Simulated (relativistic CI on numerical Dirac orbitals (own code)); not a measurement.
Computed by Dirac-Coulomb-Breit CI, separate exchange-only KLI orbitals for each configuration, a model potential for QED, unscaled Slater integrals (own radial code, finite nucleus).

Configuration list (outside the closed core [Ne]): 3s2 3p6 3d9, 3s2 3p5 3d10, 3s 3p6 3d10, 3s2 3p6 3d8 4s, 3s2 3p6 3d8 4p, 3s2 3p6 3d8 4d, 3s2 3p4 3d10 4s, 3s2 3p5 3d9 4s, 3s2 3p6 3d7 4s2, 3s2 3p6 3d8 4f, 3s2 3p4 3d10 4p, 3s2 3p6 3d7 4s 4p, 3s2 3p5 3d9 4p, 3s2 3p4 3d10 4d, 3s2 3p6 3d7 4s 4d, 3s2 3p6 3d8 5s, 3s2 3p6 3d7 4p2, 3s2 3p5 3d8 4s2, 3s2 3p5 3d9 4d, 3s 3p5 3d10 4s, 3s2 3p6 3d8 5p, 3s2 3p5 3d9 4f, 3s2 3p6 3d7 4p 4d, 3s2 3p5 3d8 4s 4p, 3s2 3p6 3d8 5d, 3s 3p6 3d9 4s, 3s 3p5 3d10 4p, 3s2 3p6 3d8 5f, 3s2 3p6 3d8 5g, 3s2 3p6 3d7 4d2, 3s2 3p5 3d8 4s 4d, 3s2 3p5 3d8 4p2, 3s2 3p4 3d9 4s2, 3s 3p5 3d10 4d, 3s2 3p6 3d8 6s, 3s 3p6 3d9 4p. Levels of other configurations are missing.

At this charge energies of transitions that change n are usually good to better than 1 %, and those within a shell (Δn = 0) to a few per cent.

Outline of the computed level scheme of Mc LXXXIX. Lowest level of each configuration: 3s2 3p6 3d9 2D_5/2 at 0.00 eV; 3s2 3p5 3d10 2P°_3/2 at 1242.92 eV; 3s2 3p6 3d8 4s 4F_9/2 at 4165.58 eV; 3s2 3p6 3d8 4p 4D°_7/2 at 4372.52 eV; 3s 3p6 3d10 2S_1/2 at 4940.95 eV; 3s2 3p5 3d9 4s 4F°_9/2 at 5372.25 eV.

Some strong electric-dipole decays among the lowest 45 levels: 3s 3p6 3d10 2S_1/2 → 3s2 3p5 3d10 2P°_3/2 (3.6e+14 s⁻¹); 3s2 3p5 3d10 2P°_1/2 → 3s2 3p6 3d9 2D_3/2 (3.2e+14 s⁻¹); 3s2 3p5 3d9 4s 2D°_5/2 → 3s2 3p6 3d9 2D_5/2 (2.5e+14 s⁻¹); 3s2 3p5 3d9 4s 2F°_7/2 → 3s2 3p6 3d9 2D_5/2 (2.4e+14 s⁻¹); 3s2 3p5 3d9 4s 2P°_3/2 → 3s2 3p6 3d9 2D_5/2 (2.0e+14 s⁻¹); 3s2 3p6 3d8 4p 2D°_3/2 → 3s2 3p6 3d9 2D_3/2 (1.5e+14 s⁻¹); 3s2 3p5 3d9 4s 2D°_3/2 → 3s2 3p6 3d9 2D_5/2 (1.2e+14 s⁻¹); 3s2 3p6 3d8 4p 2F°_7/2 → 3s2 3p6 3d9 2D_5/2 (9.7e+13 s⁻¹).

LS names give the leading component of a level, which can be under half, so a name can repeat, a term be missing and a line seem to break the LS rules.

Run time: the run behind this needed 8.8 s of wall time on one thread (processor not recorded).
